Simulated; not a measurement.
Nudged elastic band run: C2H5AlS

The input (input.yaml):

```yaml
crystal:
  periodic: [false, false, false]
  atoms:
    - { symbol: Al, position_ang: [-0.917942, 1.195816, 0.295004] }
    - { symbol: C, position_ang: [0.645031, 0.237596, -0.43117] }
    - { symbol: C, position_ang: [0.735323, -1.113473, 0.143504] }
    - { symbol: S, position_ang: [-0.799441, -0.97021, -0.903457] }
    - { symbol: H, position_ang: [-1.603949, 2.313325, -0.594262] }
    - { symbol: H, position_ang: [-1.214474, 0.930126, 1.831203] }
    - { symbol: H, position_ang: [1.277597, 0.439522, -1.2932] }
    - { symbol: H, position_ang: [0.512137, -1.256167, 1.1991] }
    - { symbol: H, position_ang: [1.454218, -1.822736, -0.26392] }
basis:
  gaussian: { orbitals: "6-31G*" }
hamiltonian:
  xc: b3lyp
  dispersion: d4
neb:
  order_check: false
  images: 5
  f_tol: 0.05
  max_iterations: 60
  final_atoms:
    - { symbol: Al, position_ang: [-0.93287371, 1.21017536, 0.16966809] }
    - { symbol: C, position_ang: [0.73360102, 0.16515784, 0.29916466] }
    - { symbol: C, position_ang: [0.65180717, -1.04817909, -0.52863842] }
    - { symbol: S, position_ang: [-0.57964091, -1.14636552, 0.86673322] }
    - { symbol: H, position_ang: [-1.60329453, 1.23528778, -1.26809381] }
    - { symbol: H, position_ang: [-1.35213153, 2.11954247, 1.39713275] }
    - { symbol: H, position_ang: [1.56144203, 0.21407986, 1.00381727] }
    - { symbol: H, position_ang: [1.43246037, -1.8036958, -0.45085518] }
    - { symbol: H, position_ang: [0.17713009, -0.9922039, -1.50612659] }
  initial_path:
    images:
      - { positions_ang: [[-0.917942, 1.195816, 0.295004], [0.645031, 0.237596, -0.43117], [0.735323, -1.113473, 0.143504], [-0.799441, -0.97021, -0.903457], [-1.603949, 2.313325, -0.594262], [-1.214474, 0.930126, 1.831203], [1.277597, 0.439522, -1.2932], [0.512137, -1.256167, 1.1991], [1.454218, -1.822736, -0.26392]] }
      - { positions_ang: [[-0.85705252, 1.2002946, 0.25395394], [0.47063837, 0.07253427, -0.54868952], [0.71139415, -1.17959751, 0.11040064], [-0.80963258, -1.23918198, -0.84972428], [-1.45358726, 2.40198251, -0.61288765], [-1.19550615, 0.99642, 1.7888912], [1.16345483, 0.7435792, -1.04095927], [0.56228627, -1.22246199, 1.17745689], [1.4965049, -1.81977009, -0.29563993]] }
      - { positions_ang: [[-0.79616303, 1.20477319, 0.21290387], [0.29624574, -0.09252747, -0.66620905], [0.68746529, -1.24572203, 0.07729728], [-0.81982415, -1.50815395, -0.79599156], [-1.30322552, 2.49064001, -0.6315133], [-1.17653831, 1.062714, 1.74657939], [1.04931265, 1.0476364, -0.78871855], [0.61243553, -1.18875699, 1.15581377], [1.53879179, -1.81680417, -0.32735987]] }
      - { positions_ang: [[-0.73527355, 1.20925179, 0.17185381], [0.1218531, -0.2575892, -0.78372857], [0.66353644, -1.31184654, 0.04419392], [-0.83001573, -1.77712593, -0.74225884], [-1.15286377, 2.57929752, -0.65013894], [-1.15757046, 1.129008, 1.70426759], [0.93517048, 1.35169359, -0.53647782], [0.6625848, -1.15505198, 1.13417066], [1.58107869, -1.81383826, -0.3590798]] }
      - { positions_ang: [[-0.80114027, 1.20955965, 0.17112524], [0.32576908, -0.11667352, -0.42276416], [0.65962668, -1.22395739, -0.1467502], [-0.74655746, -1.56687246, -0.20592815], [-1.30300736, 2.13129428, -0.8561239], [-1.22242415, 1.45918616, 1.60188931], [1.14392766, 0.97248902, -0.02304612], [0.91920999, -1.37126659, 0.60582871], [1.11309582, -1.53996014, -0.74142873]] }
      - { positions_ang: [[-0.86700699, 1.2098675, 0.17039666], [0.52968505, 0.02424216, -0.06179975], [0.65571693, -1.13606824, -0.33769431], [-0.66309919, -1.35661899, 0.33040254], [-1.45315094, 1.68329103, -1.06210885], [-1.28727784, 1.78936432, 1.49951103], [1.35268485, 0.59328444, 0.49038557], [1.17583518, -1.5874812, 0.07748677], [0.64511296, -1.26608202, -1.12377766]] }
      - { positions_ang: [[-0.93287371, 1.21017536, 0.16966809], [0.73360102, 0.16515784, 0.29916466], [0.65180717, -1.04817909, -0.52863842], [-0.57964091, -1.14636552, 0.86673322], [-1.60329453, 1.23528778, -1.26809381], [-1.35213153, 2.11954247, 1.39713275], [1.56144203, 0.21407986, 1.00381727], [1.43246037, -1.8036958, -0.45085518], [0.17713009, -0.9922039, -1.50612659]] }
```

Launched with:

```bash
$ dft run input.yaml --threads 1 --pin off --max-ram 2048MiB --backend cpu --events-out ev --progress --plain --runs-dir out
```

Output, in part (warnings, iteration lines):

```
NEB end point (image 0): max|allowed force component| = 1.092e-2 eV/Å (the criterion of neb.relax_end_points is 1.000e-2)
NEB end point (image 6): max|allowed force component| = 1.460e-2 eV/Å (the criterion of neb.relax_end_points is 1.000e-2)
NEB iter   1: max|band force component| = 2.225e1 eV/Å  barrier→ = 15.2728 eV  barrier← = 15.2728 eV  Δτ_max = 0.1981 Å  (235 SCF iters)
NEB iter   2: max|band force component| = 1.103e1 eV/Å  barrier→ = 6.2884 eV  barrier← = 6.2884 eV  Δτ_max = 0.2000 Å  (174 SCF iters)
NEB iter   3: max|band force component| = 4.590e0 eV/Å  barrier→ = 4.4475 eV  barrier← = 4.4475 eV  Δτ_max = 0.2000 Å  (170 SCF iters)
NEB iter   4: max|band force component| = 2.252e0 eV/Å  barrier→ = 3.5711 eV  barrier← = 3.5710 eV  Δτ_max = 0.1966 Å  (155 SCF iters)
NEB iter   5: max|band force component| = 1.653e0 eV/Å  barrier→ = 3.1368 eV  barrier← = 3.1367 eV  Δτ_max = 0.2000 Å  (146 SCF iters)
NEB iter   6: max|band force component| = 7.415e-1 eV/Å  barrier→ = 3.3928 eV  barrier← = 3.3927 eV  Δτ_max = 0.1910 Å  (148 SCF iters)
NEB iter   7: max|band force component| = 3.542e0 eV/Å  barrier→ = 3.2223 eV  barrier← = 3.2223 eV  Δτ_max = 0.1015 Å  (148 SCF iters)
NEB iter   8: max|band force component| = 6.476e-1 eV/Å  barrier→ = 3.1307 eV  barrier← = 3.1307 eV  Δτ_max = 0.1984 Å  (143 SCF iters)
NEB iter   9: max|band force component| = 1.904e0 eV/Å  barrier→ = 3.2160 eV  barrier← = 3.2160 eV  CI = image 2  Δτ_max = 0.2000 Å  (145 SCF iters)
NEB iter  10: max|band force component| = 2.116e0 eV/Å  barrier→ = 3.0730 eV  barrier← = 3.0730 eV  CI = image 4  Δτ_max = 0.1997 Å  (145 SCF iters)
NEB iter  11: max|band force component| = 2.132e0 eV/Å  barrier→ = 3.5370 eV  barrier← = 3.5370 eV  CI = image 2  Δτ_max = 0.1981 Å  (145 SCF iters)
NEB iter  12: max|band force component| = 1.822e0 eV/Å  barrier→ = 3.2695 eV  barrier← = 3.2695 eV  CI = image 4  Δτ_max = 0.1990 Å  (145 SCF iters)
NEB iter  13: max|band force component| = 1.443e0 eV/Å  barrier→ = 3.3248 eV  barrier← = 3.3248 eV  CI = image 2  Δτ_max = 0.2000 Å  (147 SCF iters)
NEB iter  14: max|band force component| = 1.504e0 eV/Å  barrier→ = 3.4994 eV  barrier← = 3.4994 eV  CI = image 4  Δτ_max = 0.1980 Å  (143 SCF iters)
NEB iter  15: max|band force component| = 1.604e0 eV/Å  barrier→ = 3.1663 eV  barrier← = 3.1662 eV  CI = image 4  Δτ_max = 0.1992 Å  (148 SCF iters)
NEB iter  16: max|band force component| = 3.412e0 eV/Å  barrier→ = 3.0798 eV  barrier← = 3.0798 eV  CI = image 2  Δτ_max = 0.0998 Å  (153 SCF iters)
NEB iter  17: max|band force component| = 2.325e0 eV/Å  barrier→ = 2.9805 eV  barrier← = 2.9804 eV  CI = image 4  Δτ_max = 0.1995 Å  (146 SCF iters)
NEB iter  18: max|band force component| = 1.748e0 eV/Å  barrier→ = 2.7782 eV  barrier← = 2.7782 eV  CI = image 2  Δτ_max = 0.2000 Å  (150 SCF iters)
NEB iter  19: max|band force component| = 1.548e0 eV/Å  barrier→ = 2.6593 eV  barrier← = 2.6593 eV  CI = image 2  Δτ_max = 0.1981 Å  (146 SCF iters)
NEB iter  20: max|band force component| = 1.468e0 eV/Å  barrier→ = 2.5257 eV  barrier← = 2.5257 eV  CI = image 4  Δτ_max = 0.1987 Å  (148 SCF iters)
NEB iter  21: max|band force component| = 7.016e-1 eV/Å  barrier→ = 2.4800 eV  barrier← = 2.4800 eV  CI = image 4  Δτ_max = 0.1982 Å  (149 SCF iters)
NEB iter  22: max|band force component| = 8.816e-1 eV/Å  barrier→ = 2.4808 eV  barrier← = 2.4808 eV  CI = image 4  Δτ_max = 0.1970 Å  (149 SCF iters)
NEB iter  23: max|band force component| = 8.799e-1 eV/Å  barrier→ = 2.4504 eV  barrier← = 2.4504 eV  CI = image 4  Δτ_max = 0.2000 Å  (151 SCF iters)
NEB iter  24: max|band force component| = 6.124e-1 eV/Å  barrier→ = 2.4106 eV  barrier← = 2.4106 eV  CI = image 4  Δτ_max = 0.2000 Å  (148 SCF iters)
NEB iter  25: max|band force component| = 5.764e-1 eV/Å  barrier→ = 2.3981 eV  barrier← = 2.3981 eV  CI = image 4  Δτ_max = 0.1965 Å  (148 SCF iters)
NEB iter  26: max|band force component| = 3.538e-1 eV/Å  barrier→ = 2.3839 eV  barrier← = 2.3839 eV  CI = image 3  Δτ_max = 0.2000 Å  (148 SCF iters)
NEB iter  27: max|band force component| = 4.153e-1 eV/Å  barrier→ = 2.3928 eV  barrier← = 2.3928 eV  CI = image 3  Δτ_max = 0.1007 Å  (151 SCF iters)
NEB iter  28: max|band force component| = 3.409e-1 eV/Å  barrier→ = 2.3927 eV  barrier← = 2.3926 eV  CI = image 3  Δτ_max = 0.1005 Å  (147 SCF iters)
NEB iter  29: max|band force component| = 4.808e-1 eV/Å  barrier→ = 2.3922 eV  barrier← = 2.3922 eV  CI = image 3  Δτ_max = 0.0502 Å  (150 SCF iters)
NEB iter  30: max|band force component| = 2.944e0 eV/Å  barrier→ = 2.4125 eV  barrier← = 2.4125 eV  CI = image 5  Δτ_max = 0.0501 Å  (145 SCF iters)
NEB iter  31: max|band force component| = 2.181e-1 eV/Å  barrier→ = 2.3917 eV  barrier← = 2.3917 eV  CI = image 3  Δτ_max = 0.1003 Å  (148 SCF iters)
NEB iter  32: max|band force component| = 2.532e0 eV/Å  barrier→ = 2.4422 eV  barrier← = 2.4422 eV  CI = image 5  Δτ_max = 0.1001 Å  (150 SCF iters)
NEB iter  33: max|band force component| = 3.859e-1 eV/Å  barrier→ = 2.3895 eV  barrier← = 2.3895 eV  CI = image 3  Δτ_max = 0.2000 Å  (149 SCF iters)
NEB iter  34: max|band force component| = 2.037e0 eV/Å  barrier→ = 2.5161 eV  barrier← = 2.5161 eV  CI = image 5  Δτ_max = 0.1994 Å  (151 SCF iters)
NEB iter  35: max|band force component| = 2.459e0 eV/Å  barrier→ = 2.8303 eV  barrier← = 2.8303 eV  CI = image 1  Δτ_max = 0.2000 Å  (150 SCF iters)
NEB iter  36: max|band force component| = 1.607e0 eV/Å  barrier→ = 3.0396 eV  barrier← = 3.0396 eV  CI = image 1  Δτ_max = 0.1993 Å  (150 SCF iters)
NEB iter  37: max|band force component| = 1.470e0 eV/Å  barrier→ = 2.5979 eV  barrier← = 2.5979 eV  CI = image 5  Δτ_max = 0.2000 Å  (150 SCF iters)
NEB iter  38: max|band force component| = 1.485e0 eV/Å  barrier→ = 2.4808 eV  barrier← = 2.4808 eV  CI = image 1  Δτ_max = 0.1994 Å  (154 SCF iters)
NEB iter  39: max|band force component| = 1.385e0 eV/Å  barrier→ = 2.3907 eV  barrier← = 2.3906 eV  CI = image 3  Δτ_max = 0.2000 Å  (157 SCF iters)
NEB iter  40: max|band force component| = 6.981e0 eV/Å  barrier→ = 2.3997 eV  barrier← = 2.3997 eV  CI = image 5  Δτ_max = 0.1005 Å  (152 SCF iters)
NEB iter  41: max|band force component| = 1.837e0 eV/Å  barrier→ = 2.3901 eV  barrier← = 2.3901 eV  CI = image 3  Δτ_max = 0.2000 Å  (151 SCF iters)
NEB iter  42: max|band force component| = 9.629e0 eV/Å  barrier→ = 2.3959 eV  barrier← = 2.3958 eV  CI = image 5  Δτ_max = 0.1011 Å  (157 SCF iters)
NEB iter  43: max|band force component| = 1.785e0 eV/Å  barrier→ = 2.3916 eV  barrier← = 2.3915 eV  CI = image 3  Δτ_max = 0.1923 Å  (151 SCF iters)
NEB iter  44: max|band force component| = 9.792e-1 eV/Å  barrier→ = 2.3921 eV  barrier← = 2.3920 eV  CI = image 3  Δτ_max = 0.1966 Å  (151 SCF iters)
NEB iter  45: max|band force component| = 8.227e-1 eV/Å  barrier→ = 2.3920 eV  barrier← = 2.3920 eV  CI = image 3  Δτ_max = 0.1981 Å  (146 SCF iters)
NEB iter  46: max|band force component| = 3.498e-1 eV/Å  barrier→ = 2.3919 eV  barrier← = 2.3919 eV  CI = image 3  Δτ_max = 0.1991 Å  (149 SCF iters)
NEB iter  47: max|band force component| = 5.442e-1 eV/Å  barrier→ = 2.3919 eV  barrier← = 2.3919 eV  CI = image 3  Δτ_max = 0.1018 Å  (140 SCF iters)
NEB iter  48: max|band force component| = 3.450e-1 eV/Å  barrier→ = 2.3919 eV  barrier← = 2.3919 eV  CI = image 3  Δτ_max = 0.1000 Å  (143 SCF iters)
NEB iter  49: max|band force component| = 2.147e-1 eV/Å  barrier→ = 2.3918 eV  barrier← = 2.3918 eV  CI = image 3  Δτ_max = 0.1003 Å  (143 SCF iters)
NEB iter  50: max|band force component| = 1.483e-1 eV/Å  barrier→ = 2.3917 eV  barrier← = 2.3917 eV  CI = image 3  Δτ_max = 0.0997 Å  (145 SCF iters)
NEB iter  51: max|band force component| = 2.119e-1 eV/Å  barrier→ = 2.3909 eV  barrier← = 2.3908 eV  CI = image 3  Δτ_max = 0.0500 Å  (149 SCF iters)
NEB iter  52: max|band force component| = 7.882e-2 eV/Å  barrier→ = 2.3919 eV  barrier← = 2.3918 eV  CI = image 3  Δτ_max = 0.1001 Å  (139 SCF iters)
NEB iter  53: max|band force component| = 6.370e-2 eV/Å  barrier→ = 2.3923 eV  barrier← = 2.3922 eV  CI = image 3  Δτ_max = 0.0790 Å  (139 SCF iters)
NEB iter  54: max|band force component| = 1.162e-1 eV/Å  barrier→ = 2.3914 eV  barrier← = 2.3914 eV  CI = image 3  Δτ_max = 0.0398 Å  (151 SCF iters)
NEB iter  55: max|band force component| = 9.822e-2 eV/Å  barrier→ = 2.3897 eV  barrier← = 2.3897 eV  CI = image 3  Δτ_max = 0.0395 Å  (140 SCF iters)
NEB iter  56: max|band force component| = 7.691e-2 eV/Å  barrier→ = 2.3918 eV  barrier← = 2.3917 eV  CI = image 3  Δτ_max = 0.0395 Å  (140 SCF iters)
NEB iter  57: max|band force component| = 8.547e-2 eV/Å  barrier→ = 2.3934 eV  barrier← = 2.3934 eV  CI = image 3  Δτ_max = 0.0395 Å  (138 SCF iters)
NEB iter  58: max|band force component| = 1.064e-1 eV/Å  barrier→ = 2.3936 eV  barrier← = 2.3935 eV  CI = image 3  Δτ_max = 0.0197 Å  (141 SCF iters)
NEB iter  59: max|band force component| = 1.171e-1 eV/Å  barrier→ = 2.3931 eV  barrier← = 2.3931 eV  CI = image 3  Δτ_max = 0.0197 Å  (134 SCF iters)
NEB iter  60: max|band force component| = 1.422e-1 eV/Å  barrier→ = 2.3925 eV  barrier← = 2.3925 eV  CI = image 3  Δτ_max = 0.0395 Å  (134 SCF iters)
Error: NEB band did not converge after 60 iterations: max|band force component| = 1.42e-1 eV/Å (threshold 5.0e-2); raise `neb.max_iterations` in a new run, which can start from the last band evaluated (`neb.initial_path`, with `crystal.atoms` and `neb.final_atoms` set to its first and last images), …
```

It did not converge within its limit. The band didn't meet its force threshold, so its energies are provisional: the largest band force was still 0.14 eV/Å, and over the last iterations the top stayed at 2.39 eV. Neighbouring images lie up to 2.7 Å apart, so the band is torn or far too coarse.

Final band:

```tsv
image	path coordinate (Å)	energy (kJ/mol)
0	0.00	0.0
1	2.65	224.0
2	5.29	35.0
3	7.90	230.8
4	10.58	42.1
5	13.24	225.1
6	15.89	0.0
```

Run time: 8.7 min on 1 thread of AMD EPYC 9R45 96-Core Processor (Zen 5) (shared host), peak memory 0.17 GiB.
